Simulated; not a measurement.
Reactions of C2H7BOSe, SMILES `COB(C)[SeH]`.

Program: an electronic-structure code. Geometries: PBE0-D4/def2-TZVP. ΔE: electronic, gas phase. CBS: MP2 limit from def2 TZ/QZ plus the TZ coupled-cluster correction, frozen cores. This one scheme is used for every species. Functionals use def2-TZVPP. B3LYP here is the variant with VWN-RPA as its local correlation; programs differ in this. Elements past krypton have def2 core potentials. For Br, Ge, Hf, Se, Sn outer-core shells are correlated without core-valence functions, which leaves a few kJ/mol of doubt a bond. Scalar relativity is left out up to krypton. Each species was taken in one conformer, which may not be the lowest.

| reaction | CCSD(T)/CBS(def2) (kJ/mol) |
| --- | --- |
| `COB(C)[SeH]` + `SC[SiH2]S` → `S[SiH2]C[SeH]` + `COB(C)S` | -6 |
| `COB(C)[SeH]` + `CC[N](C)[Ge]([CH3])([F])[O]C` → `CB(F)[SeH]` + `CC[N](C)[Ge]([CH3])([O]C)[O]C` | 31 |
| `COB(C)[SeH]` + `[OH][Hf]([F])([Cl])[Br]` → `[OH][Hf]([F])([Cl])[SeH]` + `COB(C)Br` | 40 |
| `COB(C)[SeH]` + `CC[SiH3]` → `CC[SiH2][SeH]` + `CBOC` | ? |
| `COB(C)[SeH]` + `Cl[SiH](Cl)Cl` → `Cl[Si](Cl)(Cl)[SeH]` + `CBOC` | 11 |
| `COB(C)[SeH]` + `Cl[B](Cl)[GeH3]` → `C[B]([GeH3])[SeH]` + `COB(Cl)Cl` | ? |
| `COB(C)[SeH]` + `C[O][SnH3]` → `CBOC` + `C[O][SnH2][SeH]` | ? |
| `COB(C)[SeH]` + SiH₄ → `[SiH3][SeH]` + `CBOC` | 11 |
| `COB(C)[SeH]` + `Cl[Si](Cl)(Cl)Cl` → `CB(Cl)[SeH]` + `CO[Si](Cl)(Cl)Cl` | 21 |
| `COB(C)[SeH]` + `N[Si]S` → `CS[Si]N` + `CB(O)[SeH]` | -32 |

Fill in the missing values. (Best estimate.)

The program gave: `COB(C)[SeH]` + `CC[SiH3]` → `CC[SiH2][SeH]` + `CBOC`: +1.3 kJ/mol; `COB(C)[SeH]` + `Cl[B](Cl)[GeH3]` → `C[B]([GeH3])[SeH]` + `COB(Cl)Cl`: -10.6 kJ/mol; `COB(C)[SeH]` + `C[O][SnH3]` → `CBOC` + `C[O][SnH2][SeH]`: -23.4 kJ/mol.

Largest T1 diagnostic: 0.014, for `[OH][Hf]([F])([Cl])[SeH]`.

Wall-clock times of runs on species here (5 to 27 atoms): PBE0-D4/def2-TZVPP single point (28 runs), 0.45 to 8 s each on 2 to 5 threads, plus one NVIDIA H100 GPU for 2 of the runs; PBE0-D4/def2-TZVP vibrational analysis (21 runs), 9 s to 7.6 min each on 2 to 4 threads. They ran on various AMD EPYC, Arm Neoverse and Intel Xeon processors (where recorded). Some hosts and some GPUs were shared, and the program was a development build.
